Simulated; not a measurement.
```yaml
crystal:
  periodic: [false, false, false]
  atoms:
    - {symbol: Cu, position_ang: [-1.729883, -0.493045, -0.467951]}
    - {symbol: Cu, position_ang: [1.490311, -0.887183, 0.514743]}
    - {symbol: Cu, position_ang: [0.421408, -0.839925, -1.603751]}
    - {symbol: Cu, position_ang: [-0.597206, -0.550739, 1.616914]}
    - {symbol: Cu, position_ang: [-0.356687, -2.346626, 0.041042]}
    - {symbol: Cu, position_ang: [1.214045, 1.179072, -0.640269]}
    - {symbol: Cu, position_ang: [-0.823802, 1.144134, -1.909977]}
    - {symbol: Cu, position_ang: [-0.873480, 1.515593, 0.461857]}
    - {symbol: Te, position_ang: [1.255314, 1.278729, 1.987401]}
basis:
  gaussian: {orbitals: def2-TZVP}
magnetization: {spin_polarized: true, initial_magnetization: 2}
hamiltonian: {xc: pbe0, dispersion: d4}
scf: {omitted_lower_state_checks: [starts]}
output: {orbitals: {seedname: orbitals}}
```

```sh
$ dft run in.yaml --threads 4 --pin off --events-out ev --progress --plain --max-ram 6963MiB
```

(1) Does this run fit into the memory that it is given?

## Answers

(1) No. It has 410 basis functions, and the program plans for 11 GiB where 7 GiB are given.

Time and hardware: the PBE0-D4/def2-TZVP single point behind this (9 atoms in its input) lasted 14 s of wall time on 4 threads of Arm Neoverse V1. The host was shared, so the time is rough. The program was a development build.
